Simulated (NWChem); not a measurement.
|  | SMILES | formula | geometry optimised at |
|---|---|---|---|
| A | C#CCSC | C4H6S | B3LYP/6-31G* (spherical d) |
| B | C1=CSCC1 | C4H6S | B3LYP/6-31G* (spherical d) |
| C | C1COC1(F)F | C3H4F2O | B3LYP/6-31G* (spherical d) |
| D | FC(C=O)(C)F | C3H4F2O | B3LYP/6-31G* (spherical d) |

Task: Rank by dipole moment, lowest first, as NWChem gives it at PBE/def2-TZVP. Flexible species stand in one conformer each, which need not be the lowest.

Result: D (0.83 D), A (1.22 D), B (1.55 D), C (3.20 D)
